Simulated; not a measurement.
The gradient vanishes at this geometry of O2W.

```xyz
3

O      0.0000     0.0000    -1.7876
W      0.0000     0.0000     0.0000
O      0.0000     0.0000     1.7876
```
Charge 0, spin multiplicity 1.

Problem. A frequency calculation with PBE/def2-TZVP with def2 ECPs, restricted follows. What does it show?

Solution. Saddle of order 2, 299i, 299i cm⁻¹. Harmonic wavenumbers (cm⁻¹): 299i, 299i, 743, 930. The lowest imaginary mode moves mainly O1, O3. Stepping along it and relaxing lowers the energy by 83.5 kcal/mol: the network is kept, and the end is a bent chain O–W–O (that point against this one: O–W 1.70 against 1.79 Å; sorted bond angles differing by up to 76°), and the point group is then C2v (minimum). Spin–orbit coupling is left out, which matters for heavy atoms. The multiplicity was held at 1; other spin states were not compared, and one may lie lower.
